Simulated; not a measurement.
Input (CCSD(T,core; 1s of Na to Cl frozen)/cc-pwCVTZ):

Input:
```yaml
crystal:
  periodic: [false, false, false]
  atoms:
    - {symbol: O, position_ang: [1.42178023, -0.15785977, -0.27437465]}
    - {symbol: S, position_ang: [0.12557724, -0.00871813, 0.29948988]}
    - {symbol: F, position_ang: [-0.61887949, 1.23295668, -0.16291058]}
    - {symbol: F, position_ang: [-0.86817359, -1.07713799, -0.12562729]}
basis:
  gaussian:
    orbitals: cc-pwCVTZ.json
total_charge: 1
magnetization: {spin_polarized: true, initial_magnetization: 1}
correlation: {method: ccsd_t, frozen_orbitals: {F: 0, O: 0, S: 1}}
```

From its output:

```
mean field evaluation 1: about -18250.8021 eV, gradient 4.5e1 eV
mean field evaluation 2: about -18250.8203 eV, gradient 4.5e1 eV
mean field evaluation 4: about -18257.4079 eV, gradient 4.1e0 eV
mean field evaluation 8: about -18257.6865 eV, gradient 8.7e-1 eV
mean field evaluation 16: about -18257.7680 eV, gradient 2.7e-6 eV
mean field evaluation 32: about -18256.5401 eV, gradient 8.3e0 eV
mean field evaluation 64: about -18256.1173 eV, gradient 2.1e-3 eV
mean field evaluation 96: about -18256.4343 eV, gradient 1.4e1 eV
mean field -18257.76800567 eV, -670.9605986489 hartree, gradient 1.6e-6 eV, S^2 0.809148; 5 other end points of the search recorded, 0 dependent functions left out
determinant -18257.76800567 eV, -670.9605986489 hartree, with singles and doubles -18294.10429341 eV, -672.2959325937 hartree
determinant -18256.11726917 eV, -670.8999352011 hartree, with singles and doubles -18291.84513259 eV, -672.2129099647 hartree
1 core orbitals not correlated
reference -18257.76800567 eV, -670.9605986489 hartree; 20, 19 occupied and 167, 168 virtual orbitals, 1144 factors
Unfinished report: …
Error: with its amplitudes the run needs 3.09 GiB of memory by its plan, which may be too low or too high, and 2.50 GiB are given
```

The run stopped for lack of memory (3.09 GiB planned, 2.50 GiB given), not through a failure of the method or the input. It gave no CCSD(T) energy: the energies "with singles and doubles" come from only a few cycles, run to choose the reference determinant, and are not converged.
